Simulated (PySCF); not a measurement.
# Substituent chemical shifts

Parent skeleton `[CH3:1][N:2]([CH3:3])[SiH2:4][SH:5]`; one hydrogen on atom 1 is replaced by X. Hydrogens on one atom are averaged.

Single conformer, isolated molecule, non-relativistic Hamiltonian, fast rotation and ring inversion assumed for equivalent nuclei. GFN2-xTB structure; PBE0/pcSseg-1 with gauge-including orbitals; PySCF 2.14.

Scale: TMS for 13C (σref 186.93) and 29Si (σref 349.16) and 1H (σref 31.72); 15N (σref 267.73) vs NH3; 33S (σref 503.73) vs CS2 (reference shieldings calculated alike).

Parent (X = H): C1 39.8, N2 10.0, C3 39.8, Si4 -24.7, S5 -264.2, H(C1) 2.59, H(C3) 2.59, H(Si4) 5.44, H(S5) -0.27 ppm. Effects are Δδ = δ(X) − δ(H), positive for deshielding.

Four derivatives gave (Δδ, ppm):
| compound | C1 | N2 | C3 | Si4 | S5 | H(C1) | H(C3) | H(Si4) | H(S5) |
| --- | --- | --- | --- | --- | --- | --- | --- | --- | --- |
| 1 | +11.0 | +30.0 | -4.6 | -6.8 | +41.5 | +1.72 | -0.15 | -0.29 | +1.16 |
| 2 | +7.3 | +26.3 | -3.0 | -4.6 | +31.4 | +0.61 | +0.09 | -0.26 | +0.49 |
| 3 | +14.6 | +15.7 | -3.0 | -2.4 | +32.9 | +1.03 | +0.08 | -0.13 | +0.81 |
| 4 | +21.8 | +30.0 | -3.1 | -6.4 | +43.9 | +0.11 | +0.23 | -0.11 | +0.68 |

Their substituents are 2-thienyl, CH3, cPr, vinyl. Which is which?

Answers

1: X = 2-thienyl (CN(Cc1cccs1)[SiH2]S); 2: X = CH3 (CCN(C)[SiH2]S); 3: X = vinyl (C=CCN(C)[SiH2]S); 4: X = cPr (CN(CC1CC1)[SiH2]S).

Experimental scales use liquid or dissolved standards, which lie at an offset from isolated NH3 (liquid NH3: subtract about 20 ppm).

Time and hardware: 5 timed runs behind this (PBE0/pcSseg-1 NMR shielding; inputs of 14 to 21 atoms) took 37 s to 2.6 min of wall time each (median 75 s), on one thread of Intel Xeon at 2.5 GHz. The hosts were shared with other jobs.
